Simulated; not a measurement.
The numbers below are computed, except where a source is named.
Problem. The radium ion Ra13+ is in [Xe] 4f14 5d7. Code: a radial shooting solver on a logarithmic mesh with Libxc functionals. Model: scalar-relativistic Kohn-Sham, PBE, spin-polarised, spherical densities, finite nucleus; Fermi nuclear charge, rms radius of each element as measured or else 0.836 A^(1/3) + 0.57 fm. Open shells are filled with parallel spins first. One electron is removed from 4f, 5p, 5d, 5s in turn, with full relaxation. Which removal costs least, and what does each cost?

Solution. 5d 276.61 eV; 5p 374.33 eV; 5s 461.29 eV; 4f 509.05 eV. The 5d electron leaves first.

Time and hardware: 5 timed runs behind this needed 0.38 to 0.39 s of wall time each (median 0.38 s), on one thread (processor not recorded).
